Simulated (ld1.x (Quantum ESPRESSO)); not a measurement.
**Building the TM potential for promethium (Pm) (LDA (PZ), scalar-relativistic).**

```
Element                 : Pm
Generator               : ld1.x (Quantum ESPRESSO) 7.5
Type                    : norm-conserving Troullier–Martins (Kleinman–Bylander form)
Functional              : LDA (PZ)
Relativity              : scalar-relativistic
Frozen core             : [Kr] 4d10
Valence charge          : 15
Reference configuration : 4f5 5s2 5p6 5d0 6s1.5 6p0.5
Partial waves           : 5p (bound): rc 2.10 bohr; 5d (bound, empty): rc 3.60 bohr; 4f (bound): rc 1.70 bohr; 5s (bound): rc 1.95 bohr
Local potential         : the s channel
Core correction         : Bessel-smoothed model core inside 0.95 bohr
```

Occupied shells without a wave of their own: 6p, 6s. They enter only through the test configuration that unscreens the potential, and ld1.x also counts them in the model core charge.

Does the generator finish with these settings?

Yes, a potential is produced.

Estimate the cutoffs (Ry, on a coarse ladder) from which the occupation-weighted sum of valence levels, in a spherical-Bessel basis at the reference potential, stays within 10 and 1 mRy of its value at 400 Ry.

140 Ry and 200 Ry.

Does the potential have ghost states?

No extra level below or beside the all-electron valence levels (p, d, f, s tested).

Which valence shell sets the plane-wave cutoff?

4f: its level needs 140 Ry to come within 1 mRy, against 45 Ry for 5s.

Tests: 4f5 5s2 5p6 5d0 6s2 6p0; 4f5 5s2 5p6 5d0 6s1 6p0; 4f5 5s2 5p6 5d0 6s0 6p0; 4f5 5s2 5p5 5d0 6s2 6p0; 4f4 5s2 5p6 5d1 6s1 6p0; 4f5 5s2 5p6 5d0 6s0 6p1; 4f5 5s2 5p6 5d0.5 6s1.5 6p0. Which has the largest error in its energy relative to the reference configuration, and how large is it?

4f5 5s2 5p6 5d0 6s0 6p0, with -1394 meV (all-electron minus pseudo) on +16.00 eV.

ld1.x takes every shell without a wave as core, so the model core holds the 6p, 6s electrons as well and exchange and correlation see them twice. This cancels in the reference configuration, but the file is broken for other ones, and its errors say nothing about a proper core correction.

Run time: the calculation behind this took 6.4 s on one thread (processor not recorded).
